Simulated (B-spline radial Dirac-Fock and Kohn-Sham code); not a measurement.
## EELS cross sections of the Am O3 (5p3/2) edge

System: the free americium atom, configuration [Rn] 5f7 7s2. Calculated with a radial atomic solver, using the first Born approximation with generalised oscillator strengths from a Dirac-Hartree-Slater potential (longitudinal and transverse terms; continuum final states only, so no white lines or fine structure). The edge is taken at 219.0 eV (tabulated value).

Input of the calculation (task.json; shells as n, l, electrons):

```json
{"items": [{
  "Z": 95,
  "q": 0,
  "cfg": [[1, 0, 2], [2, 0, 2], [2, 1, 6], [3, 0, 2], [3, 1, 6], [3, 2, 10], [4, 0, 2], [4, 1, 6], [4, 2, 10], [4, 3, 14], [5, 0, 2], [5, 1, 6], [5, 2, 10], [5, 3, 7], [6, 0, 2], [6, 1, 6], [7, 0, 2]],
  "A": 243,
  "rrms": 5.9048,
  "do": "eels",
  "beams": [[60, 5], [60, 10], [60, 50], [80, 100], [100, 5], [100, 20], [100, 100], [120, 10], [120, 20], [120, 100], [200, 10], [200, 20], [200, 100], [300, 10]],
  "edges": {"O3": 219.0}
}]}
```

Run with: `python xray2_run.py task.json out`

Edge shape dσ/dE in barn per eV:

| E − edge (eV) | 60 kV, 10 mrad | 80 kV, 100 mrad | 120 kV, 100 mrad |
| --- | --- | --- | --- |
| 1 | 69.4 | 158 | 120 |
| 3 | 66.3 | 158 | 119 |
| 6 | 62.8 | 161 | 122 |
| 10 | 59.3 | 166 | 125 |
| 15 | 55.5 | 166 | 125 |
| 20 | 51.9 | 160 | 121 |
| 30 | 45.5 | 144 | 109 |
| 40 | 39.7 | 130 | 98.2 |
| 50 | 34.9 | 120 | 90.6 |
| 65 | 29.3 | 110 | 83.2 |
| 80 | 25.1 | 103 | 77.9 |
| 100 | 20.8 | 93.5 | 70.6 |
| 125 | 16.7 | 78.4 | 59.4 |
| 150 | 13.7 | 64.0 | 48.7 |
| 200 | 9.55 | 43.5 | 33.5 |
| 250 | 6.92 | 31.9 | 24.7 |
| 300 | 5.15 | 24.9 | 19.5 |

For the first setting the maximum lies 1 eV above the edge. The intensity 300 eV above the edge is 7.4 % of the maximum.
